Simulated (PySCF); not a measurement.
**How methods differ on the ionisation energy of Np(72+)**

Np(72+) [Ar] 3d3 (4F) → Np(73+) [Ar] 3d2 (3F), as a difference of total energies. Computed with PySCF 2.14 in an even-tempered Gaussian basis (17 s from 23 bohr⁻², ratio 2.5; 13 p from 30 bohr⁻², ratio 2.5; 7 d from 30 bohr⁻², ratio 2.5; 4 f from 110 bohr⁻², ratio 2.7; 3 g from 160 bohr⁻², ratio 2.7), with the spin-free X2C one-electron Hamiltonian (Gaussian nucleus). Correlated levels: outer shells: [Ne] frozen; virtual orbitals above 40 to 60 times the deepest correlated orbital energy dropped. The calculations carry no spin-orbit coupling.

```
                method  ionisation energy (eV)
                   UHF                  8964.1
                   LDA                  8961.1
                   PBE                  8961.8
                  PBE0                  8962.8
                r2SCAN                  8965.2
                B2PLYP                  8963.6
             BHandHLYP                  8963.9
    MP2 (outer shells)                  8964.2
SCS-MP2 (outer shells)                  8963.8
```

Spin-orbit coupling is strong in these open shells (close to jj coupling). The scalar numbers leave it out and a first-order estimate fails, so it can dominate the gap to the real levels.

Breit and QED terms and the two-electron picture change are absent.

For comparison: 9070 ± 70 eV (theoretical estimate listed by NIST; NIST Atomic Spectra Database, ionization energies).
